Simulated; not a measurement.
Reactions of FHSSi, SMILES `F[Si]S`.

Isolated molecules relaxed with PBE0-D4/def2-TZVP; ΔE leaves out vibrations. CCSD(T)/CBS adds triple-zeta CCSD(T) − MP2 to the extrapolated MP2 energy (def2 sets, frozen cores). Small cases extrapolate CCSD(T) itself. DFT in def2-TZVPP. B3LYP here is the variant with VWN-RPA as its local correlation; programs differ in this. For Br, Ga outer-core shells are correlated without core-valence functions, which leaves a few kJ/mol of doubt a bond. Scalar relativity is left out up to krypton. One conformer a species, not always the lowest.

```
                                                   reaction  ωB97M-V (eV)  B3LYP-D4 (eV)  PBE-D4 (eV)  r2SCAN-D4 (eV)
                  `F[Si]S` + silanol → `[SiH3]O[Si]S` + H–F          0.26           0.21         0.24            0.25
                           `F[Si]S` + HBr → `S[Si]Br` + H–F          0.33           0.30         0.18            0.26
                             `F[Si]S` + H₂ → `[SiH]S` + H–F          1.48           1.46         1.39            1.47
`F[Si]S` + `CC[SiH2]O[SiH3]` → `CC[Si]F` + `[SiH3]O[SiH2]S`          0.50           0.52         0.53            0.53
`F[Si]S` + `[CH3][GaH][CH]=O` → `C[Si]S` + `O=[CH][GaH][F]`          0.56           0.51         0.47            0.49
                             `F[Si]S` + H₂ → `F[SiH]` + H₂S          1.09           1.10         1.22            1.22
                  `F[Si]S` + silanol → `F[Si]O[SiH3]` + H₂S         -0.75          -0.74        -0.56           -0.65
                         `F[Si]S` + CH₃OH → `CO[Si]F` + H₂S         -0.66          -0.65        -0.51           -0.60
                            `F[Si]S` + NH₃ → `N[Si]F` + H₂S         -0.20          -0.17        -0.07           -0.15
                            `F[Si]S` + H–F → `F[Si]F` + H₂S         -0.99          -0.94        -0.78           -0.89
```

**Question.** Give the CCSD(T)/CBS values in the same order. (Best estimate.)

**Answer.** The program gave: 0.17, 0.22, 1.40, 0.47, 0.57, 1.08, -0.74, -0.64, -0.19, -0.92 eV.

Largest T1 diagnostic: 0.016, for `[SiH]S`.

Extrapolated directly: `F[Si]S` + H₂ → `[SiH]S` + H–F; `F[Si]S` + H₂ → `F[SiH]` + H₂S; `F[Si]S` + NH₃ → `N[Si]F` + H₂S; `F[Si]S` + H–F → `F[Si]F` + H₂S.

Wall times of runs on species here (2 to 15 atoms): PBE0-D4/def2-TZVPP single point (22 runs), 0.05 to 5.5 s each on 2 threads, plus one NVIDIA H100 GPU for one of the runs; r2SCAN-D4/def2-TZVPP single point (22 runs), 0.2 to 6.5 s each on 2 threads, plus one NVIDIA H100 GPU for one of the runs; wB97M-V/def2-TZVPP single point (22 runs), 0.15 to 17 s each on 2 threads, plus one NVIDIA H100 GPU for one of the runs; PBE0-D4/def2-TZVP vibrational analysis (21 runs), 0.15 s to 3.1 min each on 2 threads. They ran on various AMD EPYC, Arm Neoverse and Intel Xeon processors (where recorded). Some hosts and some GPUs were shared with other jobs. The program was a development build.
